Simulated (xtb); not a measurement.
Intended: CHN, charge +1, doublet, geometry from GFN2-xTB (a state made from the parent by changing its charge; the spin is typed, not shown lowest), atoms displaced at random by about 0.06 Å a coordinate, GFN2-xTB run with xtb.

Here is a job for xtb.
```
$ xtb mol.xyz --gfn 2 --chrg 1 --uhf 1 --ohess --iterations 3 --json

# file mol.xyz
3

C      0.00170669    -0.14820502    -0.75924306
N      0.06395147     0.01651264     0.42423284
H     -0.03592445    -0.03530996     1.43443202
```

Output, abridged:

```
          :  PC potential                    false          :
          :  electronic temp.          300.0000000     K    :
          :  accuracy                    1.0000000          :
          :  -> integral cutoff          0.2500000E+02      :
          :  -> integral neglect         0.1000000E-07      :
          :  -> SCF convergence          0.1000000E-05 Eh   :
          :  -> wf. convergence          0.1000000E-03 e    :
          :  Broyden damping             0.4000000          :
          :  net charge                          1          :
          :  unpaired electrons                  1          :
          ...................................................

 iter      E             dE          RMSdq      gap      omega  full diag
   1     -4.6095416 -0.460954E+01  0.133E+01    5.94       0.0  T
   2     -4.5130194  0.965222E-01  0.124E+01    4.22       1.0  T
   3     -4.9301074 -0.417088E+00  0.508E+00    4.69       1.0  T

   *** convergence criteria cannot be satisfied within 3 iterations ***

         #    Occupation            Energy/Eh            Energy/eV
      -------------------------------------------------------------
         1        2.0000           -1.0425565             -28.3694
         2        2.0000           -0.9552250             -25.9930
         3        2.0000           -0.8904716             -24.2310
         4        2.0000           -0.8900040             -24.2182
         5        1.0000           -0.8086084             -22.0034 (HOMO)
         6                         -0.6362381             -17.3129 (LUMO)
         7                         -0.6325536             -17.2127
ERROR STOP

Error termination. Backtrace:
         8                         -0.2898407              -7.8870
         9                          0.4676607              12.7257
      -------------------------------------------------------------
                  HL-Gap            0.1723703 Eh            4.6904 eV
             Fermi-level           -0.7858647 Eh          -21.3845 eV

########################################################################
[ERROR] Program stopped due to fatal error
-3- Single point calculation terminated
-2- xtb_calculator_singlepoint: Electronic structure method terminated
-1- scf: Self consistent charge iterator did not converge
########################################################################

abnormal termination of xtb
```

Question: What went wrong, and how is it mended?

Answer: --iterations 3 is too few SCF cycles. The run doesn't converge: `-1- scf: Self consistent charge iterator did not converge`. Mend: leave the default.
```diff
-$ xtb mol.xyz --gfn 2 --chrg 1 --uhf 1 --ohess --iterations 3 --json
+$ xtb mol.xyz --gfn 2 --chrg 1 --uhf 1 --ohess --json
```
The mended run converges to -4.85495 Eh.
